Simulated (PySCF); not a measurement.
Exercise with solution: chemical shift, span and skew from a shielding tensor

C4H4F2O2, SMILES FC(F)C1OC(O1)=C. Atoms are numbered in the order given.

```xyz
12

C      2.9620    -0.3945     0.0000
C      1.6935    -0.0094     0.0000
O      0.8067     0.2651    -1.0189
C     -0.1398     0.5661     0.0000
C     -1.3354    -0.3723     0.0000
F     -2.0802    -0.1149    -1.0995
F     -2.0802    -0.1149     1.0995
O      0.8067     0.2651     1.0189
H      3.4773    -0.5507     0.9464
H      3.4773    -0.5507    -0.9464
H     -0.4737     1.6195     0.0000
H     -1.0273    -1.4318     0.0000
```

Coordinates come from a B3LYP-D3(BJ)/def2-SVP optimisation. This is a generated structure with no PubChem entry under its InChIKey; it may be hypothetical. The values are those of a single conformer.

GIAO shieldings from PBE0/pcSseg-1 run with PySCF, non-relativistic, no solvent. The symmetric part of the tensor of C4 has the principal values 69.3, 76.2, 95.3 ppm. The same nucleus in TMS has σ = 186.3 ppm at this level (PySCF, at its B3LYP-D3(BJ)/def2-TZVP geometry).

Q: Work out the isotropic shielding, the ¹³C shift against TMS, the span and the skew.

A: 
σ(iso) = (σ11 + σ22 + σ33)/3 = 80.3 ppm. δ = σ(ref) − σ(iso) = 186.3 − (80.3) = 106.0 ppm.
Span Ω = σ33 − σ11 = 26.0 ppm. Skew κ = 3(σ(iso) − σ22)/Ω = 0.47. Tumbling in solution averages the tensor to δ; in a static solid the shielding alone would spread this spin-1/2 line over Ω.
